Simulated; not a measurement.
Computed with an electronic-structure code on PBE0-D4/def2-TZVP structures; ΔE is electronic, products minus reactants. CCSD(T)/CBS is the MP2 limit (def2-TZVPP, def2-QZVPP) plus CCSD(T) − MP2 in def2-TZVPP, frozen cores. This one scheme is used for every species. DFT in def2-TZVPP. One conformer a species, not always the lowest.

Consider the redistribution: `F[Si](F)(Cl)Cl` + `C[O][Al]([CH3])[F]` → `CO[Si](F)(Cl)Cl` + `[CH3][Al]([F])[F]`.

```tsv
species	PBE0 energy (Eh)
`F[Si](F)(Cl)Cl`	-1409.34275
`C[O][Al]([CH3])[F]`	-497.17930
`CO[Si](F)(Cl)Cl`	-1424.57622
`[CH3][Al]([F])[F]`	-481.95299
```

(1) Work out ΔE.

(2) What do rigid-rotor, harmonic-oscillator terms from PBE0-D4/def2-TZVP frequencies (298.15 K, 1 bar) make of the CCSD(T)/CBS value? (An estimate is asked.)

Largest T1 diagnostic among the species: 0.012.

## Answers

(1) ΔE = (-1424.57622) + (-481.95299) − (-1409.34275) − (-497.17930) = -0.00716 Eh = -0.19 eV. CCSD(T)/CBS gives -0.25 eV.

(2) Computed: ΔZPE = 0.00 eV, ΔH = -0.24 eV, ΔS = 11 J/(mol·K), ΔG = -0.27 eV. Modes under 50 cm⁻¹ make the entropy rough.

The D4 term adds −0.05 eV with B3LYP and −0.03 eV with PBE0; it sums over pairs of atoms, weighted by their polarisabilities, and B3LYP, whose exchange is more repulsive, gets the larger term. Leaving LDA and LC-ωPBE aside and taking each functional with its dispersion term where it has one, the values, not all of them listed here, spread over 0.05 eV, from revPBE-D4 to B97M-V.

B3LYP here is the variant with VWN-RPA as its local correlation; programs differ in this.

Wall-clock times of runs on species here (5 to 11 atoms): revPBE-D4/def2-TZVPP single point (4 runs), 1.4 to 2 s each on 2 to 4 threads; PBE0-D4/def2-TZVP vibrational analysis (4 runs), 19 s to 1.7 min each on 2 to 4 threads, plus one NVIDIA H100 GPU for one of the runs. They ran on AMD EPYC 7R13 or Arm Neoverse V2 (where recorded). Some hosts and some GPUs were shared with other jobs. The program was a development build.
